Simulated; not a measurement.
Dispersion coefficients C6 (hartree bohr^6) between ground-configuration atoms and ions, from the Casimir-Polder integral (3/pi) of alpha_A(iw) alpha_B(iw). Method: scalar-relativistic Kohn-Sham, LDA (Slater exchange, VWN5 correlation), spin-unpolarised, spherical densities, finite nucleus; Fermi nuclear charge, rms radius of each element as measured or else 0.836 A^(1/3) + 0.57 fm; computed with a radial shooting solver on a logarithmic mesh with Libxc functionals. Response by self-consistent Sternheimer equations with the Hartree and adiabatic LDA kernel, the relativistic mass of each level held fixed and spin-orbit coupling left out. For heavy and open-shell atoms this level of theory can miss by tens of per cent.

C6,Md,Kr3+,Sg,Th
Md,1417,,,
Kr3+,138.1,21.62,,
Sg,1055,118.9,823.2,
Th,1913,184.3,1423,2586

Static polarisabilities (bohr^3): Md ([Rn] 5f13 7s2) 105.1, Kr3+ ([Ar] 3d10 4s2 4p3) 5.440, Sg ([Rn] 5f14 6d4 7s2) 64.38, Th ([Rn] 6d2 7s2) 144.4. The combination rule 2 Ca Cb / ((alpha_b/alpha_a) Ca + (alpha_a/alpha_b) Cb) gives 1914 for Th-Md, against 1913 from the integral.

Time and hardware: 4 timed runs behind this took 0.37 to 1.1 s of wall time each, on one thread (processor not recorded).
